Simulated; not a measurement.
An input meant for the cluster Zn₂I₅⁻ (charge -1, singlet).

```yaml
crystal:
  periodic: [false, false, false]
  atoms:
    - {symbol: Zn, position_ang: [-0.876979, 0.007848, 1.136616]}
    - {symbol: Zn, position_ang: [0.877132, -0.007739, -1.136584]}
    - {symbol: I, position_ang: [-2.416574, 0.019456, 3.129468]}
    - {symbol: I, position_ang: [2.416552, -0.019022, -3.129598]}
    - {symbol: I, position_ang: [1.818461, -0.358449, 1.406062]}
    - {symbol: I, position_ang: [-1.161200, -1.811940, -0.884285]}
    - {symbol: I, position_ang: [-0.657382, 2.169846, -0.521679]}
basis:
  gaussian: {orbitals: def2-TZVPP, fitting: {mean_field: cc-pVTZ-jkfit}}
total_charge: -1
hamiltonian: {xc: {name: PBE0}, dispersion: d3bjatm}
scf: {omitted_lower_state_checks: [starts]}
output: {forces: true}
```

```sh
$ dft run in.yaml --threads 4 --pin off --events-out ev --progress --plain --max-ram 4787MiB
```

It prints (some lines left out):

```
Functional definition: PBE0
  name "PBE0"
  cite "Adamo & Barone, J. Chem. Phys. 110, 6158 (1999) doi:10.1063/1.478522"
  cite "Perdew, Burke & Ernzerhof, Phys. Rev. Lett. 77, 3865 (1996) doi:10.1103/PhysRevLett.77.3865"
  parent pbe
  parameter a = 0.25
  parameter kappa = 0.804
  parameter beta = 0.06672455060314922
  exchange = (1 - a)*pbe_x(kappa = kappa, mu = beta*pi^2/3) + a*exact_x
  correlation = pbe_c(beta = beta)
these checks for a lower state are left out or cut short: starts
Error: [file] the basis set cc-pVTZ-JKFIT has no functions for Zn
```

In the def2 sets I takes a core potential; there is no spin–orbit coupling. The highest occupied level of an anion often lies above zero with these methods, and sets without diffuse functions describe the outer electron poorly.

The run behind this (7 atoms in its input) lasted 0.1 s of wall time on 4 threads of Arm Neoverse V1. The host was shared with other jobs. The program was a development build.
